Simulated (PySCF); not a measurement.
Compound: C₅H₁₁NO.
SMILES with atom numbers: `[CH3:1][N:2]1[CH2:3][CH2:4][O:5][CH2:6][CH2:7]1` (hydrogens: H8, H9, H10 on C1; H11, H12 on C3; H13, H14 on C4; H15, H16 on C6; H17, H18 on C7)

All values: CAM-B3LYP/def2-SVPD (PySCF, non-relativistic), on one gas-phase PBE0-D3(BJ)/def2-SVP geometry that isn't relaxed in the solvent. The solvent is an IEF-PCM continuum (cavity from Bondi-type radii × 1.2), and excitations are vertical TDDFT with non-equilibrium linear response and a frozen core. Only the electrostatic response of the medium enters.

Gas-phase singlets (H = HOMO, L = LUMO):

| state | E (eV) | λ (nm) | f | leading configurations |
| --- | --- | --- | --- | --- |
| S1 | 6.244 | 199 | 0.020 | H→L 89% |
| S2 | 6.926 | 179 | 0.007 | H→L+2 92% |
| S3 | 6.950 | 178 | 0.061 | H→L+1 85% |
| S4 | 7.303 | 170 | 0.102 | H→L+3 92% |
| S5 | 7.496 | 165 | 0.012 | H-1→L 47%, H-1→L+1 34% |

Task: Give the list for benzene (ε = 2.271), n² = 2.25.

Result: 
```csv
state,E (eV),λ (nm),f,leading configurations,change by rank (eV)
S1,6.292,197,0.026,"H→L 85%, H→L+1 9%",+0.048
S2,6.958,178,0.092,H→L+1 80%,+0.032
S3,6.989,177,0.011,H→L+2 91%,+0.039
S4,7.269,171,0.134,H→L+3 90%,-0.034
S5,7.500,165,0.015,"H-1→L 48%, H-1→L+1 31%, H→L+4 9%",+0.004
```

Task: How does the list change in chloroform (ε = 4.711)?

Result: 
```
state  E (eV)  λ (nm)      f             leading configurations  change by rank (eV)
   S1   6.341     196  0.023                 H→L 82%, H→L+1 12%               +0.097
   S2   6.983     178  0.090                  H→L+1 77%, H→L 9%               +0.057
   S3   7.045     176  0.012                          H→L+2 91%               +0.095
   S4   7.283     170  0.133                          H→L+3 88%               -0.020
   S5   7.507     165  0.017  H-1→L 50%, H-1→L+1 27%, H→L+4 10%               +0.011
```

Task: The ground-state energy changes by -0.132 eV from gas to chloroform. By how much does the total energy of gas-phase S1 change?

Result: E(S1) = E(S0) + excitation energy, so it changes by -0.132 + 0.097 = -0.035 eV: it is lowered less than the ground state, which is what a blue shift means. This is the vertical state, with the slow part of the continuum still set for S0.

Task: How do the frontier levels move from gas to chloroform?

Result: 
```tsv
orbital	gas (eV)	solvent (eV)	change (eV)	Löwdin shares, gas	Löwdin shares, solvent
LUMO+2	1.94	2.11	+0.17	H11 10 %, H17 10 %, C3 9 %, C7 9 %	H11 10 %, H17 10 %, C7 9 %, C3 9 %
LUMO+1	1.83	1.93	+0.10	C1 14 %, O5 10 %, C6 9 %, C4 9 %	C1 18 %, O5 13 %, H8 8 %, C6 7 %
LUMO	1.42	1.55	+0.13	C1 17 %, C3 8 %, C7 8 %, H11 8 %	C1 13 %, C3 8 %, C7 8 %, C6 8 %
HOMO	-7.72	-7.67	+0.05	N2 55 %, C1 8 %, C3 8 %, C7 8 %	N2 55 %, C1 8 %, C3 8 %, C7 8 %
HOMO-1	-8.89	-8.92	-0.03	O5 54 %, C4 8 %, C6 8 %, C3 7 %	O5 53 %, C4 8 %, C6 8 %, C3 7 %
HOMO-2	-10.21	-10.23	-0.02	O5 42 %, C4 12 %, C6 12 %, C3 4 %	O5 40 %, C4 12 %, C6 12 %, C3 4 %
HOMO-3	-11.24	-11.12	+0.12	N2 16 %, C6 11 %, C4 11 %, C7 9 %	N2 16 %, C6 10 %, C4 10 %, C7 10 %
```

The HOMO–LUMO gap goes from 9.13 to 9.22 eV.

Hardware: an Intel Xeon at 2.60 GHz with one thread, shared host with 128 logical CPUs at a one-minute load of 12. Cost: 36 s, 1.1 GiB resident at most. This is the whole response run at CAM-B3LYP/def2-SVPD in chloroform, SCF included.
